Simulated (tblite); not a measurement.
Parent: `[H]/[N:4]=[CH:3]\[C:2](=[CH2:1])[O:5][SiH2:6][O:7][CH3:8]` with C1–C2–C3–N4 -1°, C1–C2–O5–Si6 -1°, C2–O5–Si6–O7 178°, O5–Si6–O7–C8 -179°, C4H9NO2Si.

The geometries are computed with GFN2-xTB (gas phase). One conformer each, not checked by frequencies here.

| coordinate of the parent | value |
| --- | --- |
| C1=C2 | 1.333 Å |
| C2–C3 | 1.478 Å |
| C3=N4 | 1.256 Å |
| C2–O5 | 1.343 Å |
| O5–Si6 | 1.618 Å |
| Si6–O7 | 1.610 Å |
| O7–C8 | 1.390 Å |
| C1–C2–C3 | 123.5° |
| C1–C2–O5 | 124.2° |
| C3–C2–O5 | 112.3° |
| C2–C3–N4 | 129.3° |
| C2–O5–Si6 | 131.9° |
| O5–Si6–O7 | 97.8° |
| Si6–O7–C8 | 126.8° |

**Question.** How does the shared frame change in `[H]/[N:4]=[CH:3]\[C:2](=[CH2:1])[O:5][Si@H:6]([C:7]#[N:8])[O:9][CH3:10]` with C1–C2–C3–N4 179°, C1–C2–O5–Si6 115°, C2–O5–Si6–C7 -155°, O5–Si6–O9–C10 168°, C5H8N2O2Si? Atoms pair as C1 = C1, C2 = C2, C3 = C3, N4 = N4, O5 = O5, Si6 = Si6, O7 = O9, C8 = C10 (parent first).

**Answer.** 
```csv
parent,relative,value in the relative,change
C1=C2,C1=C2,1.333 Å,0.000
C2–C3,C2–C3,1.474 Å,-0.004
C3=N4,C3=N4,1.256 Å,0.000
C2–O5,C2–O5,1.354 Å,+0.011
O5–Si6,O5–Si6,1.606 Å,-0.012
Si6–O7,Si6–O9,1.618 Å,+0.008
O7–C8,O9–C10,1.400 Å,+0.010
C1–C2–C3,C1–C2–C3,122.0°,-1.5
C1–C2–O5,C1–C2–O5,120.3°,-3.9
C3–C2–O5,C3–C2–O5,117.7°,+5.4
C2–C3–N4,C2–C3–N4,128.2°,-1.1
C2–O5–Si6,C2–O5–Si6,138.7°,+6.8
O5–Si6–O7,O5–Si6–O9,107.7°,+9.9
Si6–O7–C8,Si6–O9–C10,129.6°,+2.8
```

Of the parent's bonds, C2–O5 and O5–Si6 change most and about equally (-0.012 to +0.011 Å). Bonds of the relative outside the shared frame: Si6–C7 1.871, C7≡N8 1.144 Å.

**Question.** How does the shared frame change in `[H]/[N:5]=[CH:4]\[C:3](=[CH:2]\[CH3:1])[O:6][SiH2:7][O:8][CH3:9]` with C2–C3–C4–N5 176°, C2–C3–O6–Si7 -105°, C3–O6–Si7–O8 -90°, O6–Si7–O8–C9 -172°, C5H11NO2Si? Atoms pair as C1 = C2, C2 = C3, C3 = C4, N4 = N5, O5 = O6, Si6 = Si7, O7 = O8, C8 = C9 (parent first).

**Answer.** 
| parent | relative | value in the relative | change |
| --- | --- | --- | --- |
| C1=C2 | C2=C3 | 1.339 Å | +0.006 |
| C2–C3 | C3–C4 | 1.469 Å | -0.009 |
| C3=N4 | C4=N5 | 1.258 Å | +0.002 |
| C2–O5 | C3–O6 | 1.357 Å | +0.014 |
| O5–Si6 | O6–Si7 | 1.609 Å | -0.009 |
| Si6–O7 | Si7–O8 | 1.622 Å | +0.012 |
| O7–C8 | O8–C9 | 1.394 Å | +0.004 |
| C1–C2–C3 | C2–C3–C4 | 121.7° | -1.8 |
| C1–C2–O5 | C2–C3–O6 | 121.1° | -3.1 |
| C3–C2–O5 | C4–C3–O6 | 117.3° | +5.0 |
| C2–C3–N4 | C3–C4–N5 | 127.8° | -1.5 |
| C2–O5–Si6 | C3–O6–Si7 | 137.2° | +5.3 |
| O5–Si6–O7 | O6–Si7–O8 | 106.5° | +8.7 |
| Si6–O7–C8 | Si7–O8–C9 | 128.0° | +1.2 |

Of the parent's bonds, C2–O5 changes most (+0.014 Å). Bonds of the relative outside the shared frame: C1–C2 1.488 Å.

**Question.** How does the shared frame change in `[H]/[N:4]=[CH:3]\[C:2](=[CH2:1])[O:5][Si@H:6]([NH2:7])[O:8][CH3:9]` with C1–C2–C3–N4 178°, C1–C2–O5–Si6 -8°, C2–O5–Si6–N7 -65°, O5–Si6–N7–H 50° and -168°, O5–Si6–O8–C9 176°, C4H10N2O2Si? Atoms pair as C1 = C1, C2 = C2, C3 = C3, N4 = N4, O5 = O5, Si6 = Si6, O7 = O8, C8 = C9 (parent first).

**Answer.** 
```csv
parent,relative,value in the relative,change
C1=C2,C1=C2,1.333 Å,0.000
C2–C3,C2–C3,1.477 Å,-0.001
C3=N4,C3=N4,1.257 Å,+0.001
C2–O5,C2–O5,1.341 Å,-0.002
O5–Si6,O5–Si6,1.620 Å,+0.002
Si6–O7,Si6–O8,1.612 Å,+0.002
O7–C8,O8–C9,1.390 Å,0.000
C1–C2–C3,C1–C2–C3,121.4°,-2.1
C1–C2–O5,C1–C2–O5,125.2°,+1.0
C3–C2–O5,C3–C2–O5,113.4°,+1.1
C2–C3–N4,C2–C3–N4,126.3°,-3.0
C2–O5–Si6,C2–O5–Si6,131.5°,-0.4
O5–Si6–O7,O5–Si6–O8,99.0°,+1.2
Si6–O7–C8,Si6–O8–C9,126.5°,-0.3
```

No shared bond changes by more than 0.004 Å. Bonds of the relative outside the shared frame: Si6–N7 1.724 Å.

**Question.** How does the shared frame change in `[H]/[N:6]=[CH:5]\[C:4](=[CH:3]\[C:2]#[CH:1])[O:7][SiH2:8][O:9][CH3:10]` with C3–C4–C5–N6 180°, C3–C4–O7–Si8 5°, C4–O7–Si8–O9 177°, O7–Si8–O9–C10 180°, C6H9NO2Si? Atoms pair as C1 = C3, C2 = C4, C3 = C5, N4 = N6, O5 = O7, Si6 = Si8, O7 = O9, C8 = C10 (parent first).

**Answer.** 
| parent | relative | value in the relative | change |
| --- | --- | --- | --- |
| C1=C2 | C3=C4 | 1.349 Å | +0.016 |
| C2–C3 | C4–C5 | 1.472 Å | -0.006 |
| C3=N4 | C5=N6 | 1.259 Å | +0.003 |
| C2–O5 | C4–O7 | 1.337 Å | -0.006 |
| O5–Si6 | O7–Si8 | 1.617 Å | -0.001 |
| Si6–O7 | Si8–O9 | 1.614 Å | +0.004 |
| O7–C8 | O9–C10 | 1.391 Å | +0.001 |
| C1–C2–C3 | C3–C4–C5 | 120.1° | -3.4 |
| C1–C2–O5 | C3–C4–O7 | 126.5° | +2.3 |
| C3–C2–O5 | C5–C4–O7 | 113.4° | +1.1 |
| C2–C3–N4 | C4–C5–N6 | 126.3° | -3.0 |
| C2–O5–Si6 | C4–O7–Si8 | 136.0° | +4.1 |
| O5–Si6–O7 | O7–Si8–O9 | 97.0° | -0.8 |
| Si6–O7–C8 | Si8–O9–C10 | 126.5° | -0.3 |

Of the parent's bonds, C1–C2 changes most (+0.016 Å). Bonds of the relative outside the shared frame: C1≡C2 1.203, C2–C3 1.400 Å.

**Question.** How does the shared frame change in `[CH2:1]=[C:2](/[CH:3]=[N:4]\[CH3:5])[O:6][SiH2:7][O:8][CH3:9]` with C1–C2–C3–N4 41°, C1–C2–O6–Si7 -163°, C2–O6–Si7–O8 -62°, O6–Si7–O8–C9 -176°, C5H11NO2Si? Atoms pair as C1 = C1, C2 = C2, C3 = C3, N4 = N4, O5 = O6, Si6 = Si7, O7 = O8, C8 = C9 (parent first).

**Answer.** 
```
   parent   relative  value in the relative  change
    C1=C2      C1=C2                1.333 Å   0.000
    C2–C3      C2–C3                1.475 Å  -0.003
    C3=N4      C3=N4                1.259 Å  +0.003
    C2–O5      C2–O6                1.355 Å  +0.012
   O5–Si6     O6–Si7                1.614 Å  -0.004
   Si6–O7     Si7–O8                1.622 Å  +0.012
    O7–C8      O8–C9                1.395 Å  +0.005
 C1–C2–C3   C1–C2–C3                 124.4°    +0.9
 C1–C2–O5   C1–C2–O6                 119.2°    -5.0
 C3–C2–O5   C3–C2–O6                 116.3°    +4.0
 C2–C3–N4   C2–C3–N4                 130.7°    +1.4
C2–O5–Si6  C2–O6–Si7                 136.2°    +4.3
O5–Si6–O7  O6–Si7–O8                 108.2°   +10.4
Si6–O7–C8  Si7–O8–C9                 128.2°    +1.4
```

Of the parent's bonds, C2–O5 and Si6–O7 change most and about equally (+0.012 Å). Bonds of the relative outside the shared frame: N4–C5 1.430 Å.

Timing: 6 timed runs behind this (GFN2-xTB geometry optimisation; inputs of 17 to 20 atoms) took 1.1 to 1.9 s of wall time each (median 1.4 s), on one thread of Arm Neoverse N1 or Arm Neoverse V1. The hosts were shared with other jobs.
